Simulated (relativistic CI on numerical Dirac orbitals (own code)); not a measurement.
# One change at a time: Np⁶⁶⁺

Base calculation: Dirac-Coulomb-Breit CI, orbitals from a KLI potential per configuration, a model potential for QED, unscaled Slater integrals.

Configurations in the expansion (outside the closed core [Ne]): 3s2 3p6 3d9, 3s2 3p5 3d10, 3s 3p6 3d10, 3s2 3p6 3d8 4s, 3s2 3p6 3d8 4p, 3s2 3p4 3d10 4s, 3s2 3p6 3d8 4d, 3s2 3p5 3d9 4s, 3s2 3p4 3d10 4p, 3s2 3p6 3d8 4f, 3s2 3p4 3d10 4d, 3s2 3p5 3d9 4p, 3s 3p5 3d10 4s, 3s2 3p6 3d7 4s2, 3s2 3p5 3d9 4d, 3s 3p5 3d10 4p, 3s2 3p6 3d7 4s 4p, 3s 3p6 3d9 4s, 3s2 3p5 3d9 4f, 3s2 3p6 3d8 5s, 3s 3p5 3d10 4d, 3s2 3p6 3d7 4s 4d, 3s2 3p6 3d7 4p2, 3s2 3p5 3d8 4s2, 3s2 3p6 3d8 5p, 3p6 3d10 4s, 3s2 3p6 3d7 4p 4d, 3s 3p6 3d9 4p, 3s2 3p6 3d8 5d, 3s2 3p5 3d8 4s 4p, 3s2 3p6 3d8 5f, 3p6 3d10 4p, 3s2 3p6 3d8 5g, 3s2 3p6 3d7 4d2, 3s 3p6 3d9 4d, 3s2 3p5 3d8 4s 4d. Levels of other configurations are missing.

The lowest level and the first level of each name with at least 55 % of one term (blank where a level has no safe partner in the second run):

| Level | Base (eV) | Shift (eV) |
| --- | --- | --- |
| 3s2 3p6 3d9 2D_5/2 | 0.00 | 0.00 |
| 3s2 3p6 3d9 2D_3/2 | 199.65 | +3.38 |
| 3s2 3p5 3d10 2P°_3/2 | 724.90 | +5.56 |
| 3s2 3p5 3d10 2P°_1/2 | 1710.19 | +15.32 |
| 3s 3p6 3d10 2S_1/2 | 2060.83 | +6.49 |
| 3s2 3p6 3d8 4s 4F_9/2 | 2814.33 | +2.79 |
| 3s2 3p6 3d8 4s 2F_7/2 | 2818.62 | +2.53 |
| 3s2 3p6 3d8 4p 2P°_1/2 | 3001.58 | -3.96 |
| 3s2 3p6 3d8 4s 4F_7/2 | 3013.39 | +5.69 |
| 3s2 3p6 3d8 4s 4F_5/2 | 3014.64 | +5.41 |
| 3s2 3p6 3d8 4s 2G_9/2 | 3032.50 | +7.29 |
| 3s2 3p6 3d8 4s 2G_7/2 | 3033.66 | +6.94 |
| 3s2 3p6 3d8 4s 2P_1/2 | 3037.07 | +3.56 |
| 3s2 3p6 3d8 4p 2H°_9/2 | 3177.19 | +4.35 |
| 3s2 3p6 3d8 4s 4F_3/2 | 3220.41 | +8.71 |
| 3s2 3p6 3d8 4p 4G°_11/2 | 3314.10 | +3.32 |
| 3s2 3p6 3d8 4p 4F°_9/2 | 3318.42 | +2.96 |
| 3s2 3p5 3d9 4s 4F°_9/2 | 3508.58 | +7.44 |

At this charge energies of transitions that change n are usually good to better than 1 %, and those within a shell (Δn = 0) to a few per cent.

(1) One thing was changed in a second run, which moved the levels as shown. Which?
A. Breit term removed
B. configuration mixing switched off
C. non-relativistic limit
D. QED terms removed

Results:

(1) A. Breit term removed. The Breit term mainly narrows fine-structure intervals, so removing it widens them.

LS names give the leading component of a level, which can be under half, so a name can repeat, a term be missing and a line seem to break the LS rules.

Run times: of two timed runs behind this, the shorter took 3.1 s of wall time and the longer 4.4 s, on one thread (processor not recorded).
